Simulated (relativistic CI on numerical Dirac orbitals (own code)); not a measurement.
Radial Dirac CI calculation of Db IV.

Command:

```sh
python run_levels.py task.json out
```

Input:

```
atom Db  Z=105  charge=3  electrons=102
nucleus A=268  rms_radius_fm=5.9599
hamiltonian dirac-coulomb  breit=on  qed=on  c_scale=1
orbitals kli  potential=per-configuration
slater_scale 1
correlation none
mixing on
grid step=0.03 r_max=80.9
scf mixing=0.4 start=green max_iterations=150 tolerance=2e-08 node_fill=0.05
configurations
  [Rn] 5f14 6d2
  [Rn] 5f14 7s2
  [Rn] 5f14 6d 7p
end
```

Output:

```
SCF 1: [Rn] 5f14 6d2
 iter      energy (Ha)   residual   last orbital (Ha)
    1    -39609.602979   3.70e+00     -2.90204
    2    -39689.049632   1.41e+00     -1.53873
    3    -39695.428238   4.73e-01     -1.21410
    4    -39696.266378   2.57e-01     -1.20618
    5    -39696.453673   6.07e-02     -1.15993
    6    -39696.449087   2.55e-02     -1.14371
    7    -39696.456122   4.88e-03     -1.14824
    8    -39696.457706   1.65e-03     -1.14998
    9    -39696.457423   2.49e-04     -1.14955
   10    -39696.457369   6.90e-06     -1.14948
   11    -39696.457370   9.56e-07     -1.14948
   12    -39696.457369   4.05e-08     -1.14948
   13    -39696.457369   1.57e-09     -1.14948
SCF 2: [Rn] 5f14 7s2
 iter      energy (Ha)   residual   last orbital (Ha)
    1    -39612.358785   3.66e+00     -2.13259
    2    -39689.003603   1.41e+00     -1.43709
    3    -39695.474245   4.67e-01     -1.24281
    4    -39696.295113   2.42e-01     -1.22858
    5    -39696.455976   5.62e-02     -1.20413
    6    -39696.449662   2.30e-02     -1.19569
    7    -39696.455640   6.04e-03     -1.19777
    8    -39696.457747   1.63e-03     -1.19879
    9    -39696.457406   1.61e-04     -1.19854
   10    -39696.457366   1.31e-05     -1.19851
   11    -39696.457368   8.94e-08     -1.19851
   12    -39696.457368   1.21e-07     -1.19851
   13    -39696.457368   1.14e-09     -1.19851
SCF 3: [Rn] 5f14 6d 7p
 iter      energy (Ha)   residual   last orbital (Ha)
    1    -39611.083062   3.68e+00     -1.36142
    2    -39688.733119   1.41e+00     -0.96094
    3    -39695.173268   4.70e-01     -0.85316
    4    -39695.994157   2.43e-01     -0.84268
    5    -39696.160324   5.33e-02     -0.82899
    6    -39696.155696   2.38e-02     -0.82364
    7    -39696.160952   8.30e-03     -0.82453
    8    -39696.163446   1.33e-03     -0.82505
    9    -39696.163212   1.55e-04     -0.82493
   10    -39696.163176   2.19e-05     -0.82491
   11    -39696.163180   1.80e-06     -0.82491
   12    -39696.163181   1.06e-07     -0.82491
   13    -39696.163181   2.41e-09     -0.82491
orbital energies (Ha): 5d5/2 -7.5035  5f5/2 -2.0984  5f7/2 -1.9777  6s -4.2310  6p1/2 -3.1797  6p3/2 -2.3327  6d3/2 -1.2102  6d5/2 -1.1495
configuration averages (Ha): Dirac-Coulomb, Breit, QED
  6d2                         -39696.457369   61.732898   44.441399
  7s2                         -39696.457368   61.734988   44.445170
  6d 7p                       -39696.163181   61.733822   44.441872
levels: no., configuration, term, J, E (cm-1), weight
   1 6d2                    3F   2                0.0  0.89
   2 6d2                    3F   3             7478.5  1.00
   3 7s2                    1S   0             9123.1  0.55
   4 6d2                    3F   4            13529.5  0.86
   5 6d2                    1D   2            15463.3  0.48
   6 6d2                    3P   0            15627.1  0.69
   7 6d2                    3P   1            17406.0  1.00
   8 6d2                    1G   4            24186.7  0.86
   9 6d2                    3P   2            25701.3  0.56
  10 6d2                    1S   0            51009.2  0.81
  11 6d 7p                  3F*  2            52708.5  0.73
  12 6d 7p                  3D*  1            61877.6  0.68
  13 6d 7p                  3D*  2            67725.4  0.37
  14 6d 7p                  3F*  3            68557.4  0.70
lowest total energy -39590.354816 Ha
end: converged
```

Against the reference input this run has: grid step 0.03. The reference run ends at -39590.355501 Ha with Breit and QED terms.

With so few configurations and no correlation, terms lie too far apart (by 10 to 50 % or more near neutrality), their order can be wrong, and levels of other configurations are missing.
